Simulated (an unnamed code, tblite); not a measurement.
Forces on W(SMe2)(CO)5 (C7H6O5SW) at its PBE-D4/def2-SVP geometry. Total charge 0; singlet.

In the def2 sets W takes a core potential; there is no spin–orbit coupling. The xTB rows come from tblite.

GFN1-xTB (tblite), largest force 2.45 eV/Å:

```xyz
20
positions Å, forces eV/Å
W    -0.022    1.161   -0.476   -0.051    0.161   -0.055
S     0.997   -1.101    0.309   -0.164   -0.044    0.044
C     0.064   -2.430   -0.523   -0.139   -0.132   -0.148
C     0.434   -1.381    2.022   -0.085    0.021    0.226
H    -1.024   -2.297   -0.370    0.564   -0.186   -0.075
H     0.398   -3.412   -0.136   -0.236    0.578   -0.213
H     0.296   -2.358   -1.602   -0.101   -0.062    0.555
H    -0.667   -1.280    2.092    0.581   -0.139    0.043
H     0.758   -2.385    2.357   -0.233    0.584   -0.198
H     0.915   -0.608    2.649   -0.227   -0.417   -0.310
C    -0.807    2.904   -1.084   -0.833    1.874   -0.655
O    -1.274    3.913   -1.434    0.929   -2.026    0.704
C     1.866    1.824   -0.999    1.411    0.444   -0.370
O     2.919    2.211   -1.296   -2.185   -0.782    0.609
C    -1.883    0.468    0.059   -1.460   -0.541    0.419
O    -2.927    0.056    0.370    2.208    0.837   -0.643
C     0.240    1.947    1.412    0.222    0.514    1.454
O     0.389    2.396    2.474   -0.317   -0.926   -2.216
C    -0.267    0.398   -2.376   -0.162   -0.655   -1.405
O    -0.405   -0.028   -3.449    0.279    0.896    2.235
```

GFN2-xTB (tblite), largest force 2.41 eV/Å:

```
W -0.372 0.790 -0.269
S 0.010 -0.388 0.159
C -0.244 -0.210 -0.245
C -0.155 0.043 0.371
H 0.621 -0.077 -0.044
H -0.189 0.591 -0.190
H -0.110 -0.053 0.591
H 0.617 -0.088 -0.068
H -0.195 0.574 -0.233
H -0.246 -0.434 -0.338
C -0.702 1.380 -0.469
O 0.889 -1.879 0.649
C 1.196 0.352 -0.304
O -2.198 -0.782 0.611
C -0.940 -0.448 0.310
O 1.992 0.807 -0.601
C 0.181 0.346 1.134
O -0.308 -0.866 -2.150
C -0.114 -0.552 -1.061
O 0.268 0.893 2.147
```

r2SCAN-D4/def2-TZVP (unnamed code), largest force 1.48 eV/Å:

```
W -0.022 0.098 -0.037
S -0.357 -0.126 0.104
C -0.096 -0.157 -0.131
C -0.046 -0.013 0.221
H 0.533 -0.055 -0.051
H -0.153 0.491 -0.172
H -0.103 -0.041 0.518
H 0.532 -0.058 -0.057
H -0.154 0.486 -0.185
H -0.223 -0.377 -0.299
C -0.473 0.977 -0.336
O 0.559 -1.196 0.415
C 1.121 0.391 -0.308
O -1.350 -0.487 0.377
C -1.051 -0.431 0.321
O 1.287 0.525 -0.391
C 0.159 0.434 1.094
O -0.193 -0.546 -1.333
C -0.134 -0.459 -1.087
O 0.165 0.546 1.337
```

Wall-clock times with 20 atoms in the input: r2SCAN-D4/def2-TZVP single point in the unnamed code, 32 s on 4 threads on Arm Neoverse V2. The hosts were shared with other jobs. The unnamed code was a development build.
